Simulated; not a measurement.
Species: Fm81+. Configuration: [Ar] 3d1 (the NIST ground configuration). Method: scalar-relativistic Kohn-Sham, PBEsol, spin-polarised, spherical densities, finite nucleus; open shells are filled with parallel spins first (spin-orbit coupling, left out, can overturn this in heavy ions); Fermi nuclear charge, rms radius 5.89 fm (estimated from 0.836 A^(1/3) + 0.57 fm); computed with a radial shooting solver on a logarithmic mesh with Libxc functionals. Some entries of the table are withheld. Estimate them.

orbital  occ.  eigenvalue (eV)  <r^2> (bohr^2)  <r> (bohr)
1s up       1        -149858.6       0.0002050     0.01200
1s down     1        -149858.5       0.0002050     0.01200
2s up       1        -34708.46        0.002988     0.05003
2s down     1        -34700.76        0.002987     0.05002
2p up       3        -29321.89        0.002789     0.04769
2p down     3        -29314.95        0.002787     0.04768
3s up       1        -13511.74         0.01761      0.1240
3s down     1        -13501.14         0.01762      0.1241
3p up       3        -11985.04         0.01891      0.1277
3p down     3        -11974.99         0.01893      0.1278
3d up       1        -11017.54             (1)      0.1147
3d down     0        -11004.75             (2)      0.1148

Answer. 
(1) 3d up <r^2> (bohr^2): 0.01519
(2) 3d down <r^2> (bohr^2): 0.01521

Run time: the calculation behind this took 0.13 s (wall time) on one thread (processor not recorded).
